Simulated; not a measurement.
Molecule: CHO, net charge 0, doublet state. 
Coordinates optimised at B3LYP-D3(BJ)/def2-TZVP:
SMILES: [CH][O]
```xyz
3

C     -0.0532    -0.0464    -0.5816
O     -0.0624     0.0024     0.5892
H      0.8184     0.2590    -1.2239
```
Charge 0, spin multiplicity 2.

Wanted: vertical electron affinity (to the singlet state of charge -1; a negative value means that the extra electron is unbound and the number depends on the basis; each state is the SCF solution reached for its spin; for the singlet the Hartree-Fock reference is unstable and T1 is 0.020), in eV. Cores are frozen in MP2, double hybrids, RPA and coupled cluster. Open shells: UHF or UKS. Spin-orbit coupling is left out. Non-relativistic. Anions need diffuse functions: plain sets have none, and the def2-D sets add few, on some elements no p functions. CBS(X,Y): correlation extrapolated as X^-3; Hartree-Fock from the larger set.

CCSD(T)/CBS(aug-cc-pVTZ,aug-cc-pVQZ) gives -0.14 eV.

Q: Another calculation gave -0.42 eV. Which level was it?
A. wB97X/def2-TZVPD
B. SVWN5/def2-TZVPD
C. r2SCAN/def2-TZVPD

A: C, r2SCAN/def2-TZVPD. The others give -0.29 (wB97X), -0.12 (SVWN5) eV.
